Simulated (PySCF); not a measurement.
Two species compared at the same levels of theory.

First species: C6H4F2.
Geometry (PBE0-D3(BJ)/def2-SVP, Å), atoms numbered from 1 in this order:
```
atom  x, y, z in Å
F1    -2.7054   -0.3316   -0.2518
C2    -1.3888   -0.1726   -0.1234
C3    -0.5715   -1.2950   -0.0536
C4     0.8048   -1.1272    0.0790
C5     1.3298    0.1586    0.1392
F6     2.6463    0.3186    0.2677
C7     0.5127    1.2811    0.0695
C8    -0.8636    1.1131   -0.0631
H9    -1.0205   -2.2883   -0.1040
H10    1.4785   -1.9838    0.1361
H11    0.9617    2.2744    0.1199
H12   -1.5372    1.9698   -0.1201
```

Second species: C₅H₁₃N.
SMILES: `C(CCNC)C`

Levels: B3LYP/def2-SVPD for dipole moment, HOMO energy, LUMO energy, HOMO–LUMO gap, static isotropic polarisability and electronic spatial extent ⟨r²⟩ about the centre of nuclear charge; TDDFT B3LYP/def2-SVPD for lowest singlet excitation; TDA B3LYP/def2-SVPD for lowest triplet excitation (Tamm–Dancoff); ΔSCF B3LYP/def2-SVPD for vertical ionisation energy; PBE0-D3(BJ)/def2-SVP for rotational constant A and rotational constant C. Geometries: PBE0-D3(BJ)/def2-SVP. Each species is one conformer at its optimised geometry, gas phase, non-relativistic unless stated; the electronic structure was computed with PySCF and density fitting.

Dipoles, sizes and rotational constants follow the conformer. The torsions of the flexible species, by atom-mapped SMILES:
- `[CH3:1][CH2:2][CH2:3][CH2:4][NH:5][CH3:6]`: C1–C2–C3–C4 179°, C2–C3–C4–N5 177°, C3–C4–N5–C6 180°

Question: Which of the two has the higher static isotropic polarisability, and by how much?

Answer: The second: 75.1 au against 68.2 au, a difference of 6.9 au.

Question: Which of the two has the higher S1 energy, and by how much?

Answer: The second: 5.66 eV against 5.15 eV, a difference of 0.51 eV.

Question: Which has the higher dipole moment?

Answer: The second: 0.86 D against 0.00 D, a difference of 0.86 D.

Question: Which of the two has the higher T1 energy, and by how much?

Answer: The second: 5.47 eV against 4.13 eV, a difference of 1.34 eV.

Question: Which of the two has the higher HOMO energy, and by how much?

Answer: The second: -6.14 eV against -7.00 eV, a difference of 0.86 eV.

Question: Which of the two has the higher vertical ionisation energy, and by how much?

Answer: The first: 9.22 eV against 8.60 eV, a difference of 0.62 eV.

Question: Which has the higher rotational constant A?

Answer: The second: 15.812 GHz against 5.668 GHz, a difference of 10.144 GHz.

Question: Which has the higher LUMO energy?

Answer: The second: 0.51 eV against -1.11 eV, a difference of 1.62 eV.

On the first: The polarisability is 10.11 Å³ as a volume (1 au = 0.148185 Å³), or 1.18 au for each of the 58 electrons. The principal polarisabilities are 41.6, 79.7 and 83.3 au; their mean is the isotropic value.

On the second: The dipole equals about 2.9 × 10⁻³⁰ C·m (1 D = 3.33564 × 10⁻³⁰ C·m). The principal polarisabilities are 64.9, 69.8 and 90.7 au; their mean is the isotropic value.

Wall-clock times with 12 to 19 atoms in the input: PBE0-D3(BJ)/def2-SVP geometry optimisation (2 runs), 29 to 68 s each; TDDFT B3LYP/def2-SVPD (2 runs), 60 to 73 s each. They ran on one thread of Arm Neoverse V1 (where recorded). This isn't a like-for-like benchmark. Some hosts were shared with other jobs, which can slow a run.
